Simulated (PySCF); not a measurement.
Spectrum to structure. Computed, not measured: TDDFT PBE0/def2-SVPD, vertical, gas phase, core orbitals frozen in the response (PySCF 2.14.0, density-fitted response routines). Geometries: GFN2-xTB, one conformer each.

| state | E (eV) | λ (nm) | f |
| --- | --- | --- | --- |
| S1 | 6.12 | 202.6 | 0.012 |
| S2 | 6.24 | 198.7 | 0.014 |
| S3 | 6.54 | 189.5 | 0.018 |
| S4 | 6.60 | 187.9 | 0.0077 |
| S5 | 6.92 | 179.1 | 0.083 |
| S6 | 6.97 | 177.9 | 0.160 |
| S7 | 7.01 | 176.8 | 0.020 |
| S8 | 7.25 | 171.1 | 0.013 |

Triplets computed (Tamm–Dancoff): 4.28, 5.76, 5.87 eV.

Orbital energies (eV): HOMO-3 -9.29, HOMO-2 -8.72, HOMO-1 -8.33, HOMO -7.92, LUMO -0.63, LUMO+1 -0.51, LUMO+2 0.30.

Question: Which candidate is it? All have the formula C6H9NSi.
A. `N1(C=C)[C@@H]([SiH2]C#C)C1`
B. `N#C[C@]1(C[SiH3])[C@@H]2C[C@@H]21`
C. `C1CN(C2CC=2)[SiH2]C=1`
D. `C1(CC)=C[C@H]([SiH2]1)C#N`

Answer: D. Its S1 lies at 6.12 eV; the nearest of the others has S1 at 5.23 eV. S1 is HOMO→LUMO+1 (51%), HOMO→LUMO (31%). Löwdin shares by element: HOMO carbon 69% or more (atoms not listed hold the other 31%); LUMO carbon 58% or more, silicon 12% (atoms not listed hold the other 30%). At the same level the other candidates give, for their lowest levels:
- `C#C[SiH2][C@H]1CN1C=C`: 5.23 eV (f 0.023); 5.32 eV (f 0.002); 5.76 eV (f 0.098); 6.04 eV (f 0.065); 6.19 eV (f 0.001); T1 4.00 eV; HOMO -6.20, LUMO -0.09 eV
- `C1=C[SiH2]N(C2=CC2)C1`: 4.40 eV (f 0.018); 4.87 eV (f 0.001); 5.21 eV (f 0.004); 5.88 eV (f 0.234); 5.98 eV (f 0.011); T1 4.02 eV; HOMO -5.68, LUMO -0.36 eV
- `N#C[C@]1(C[SiH3])[C@@H]2C[C@@H]21`: 7.29 eV (f 0.002); 7.37 eV (f 0.006); 7.45 eV (f 0.004); 7.55 eV (f 0.013); 7.71 eV (f 0.025); T1 6.19 eV; HOMO -8.16, LUMO 0.29 eV

The values belong to the conformer `[CH3:1][CH2:2][C:3]1=[CH:4][C@@H:5]([C:6]#[N:7])[SiH2:8]1`: C1–C2–C3–C4 130°.

Run times: 4 timed runs behind this (TDDFT PBE0/def2-SVPD; inputs of 17 atoms) took 34 s to 1.8 min of wall time each, on one thread of various Arm Neoverse and Intel Xeon processors. The hosts were shared, so the times are rough.
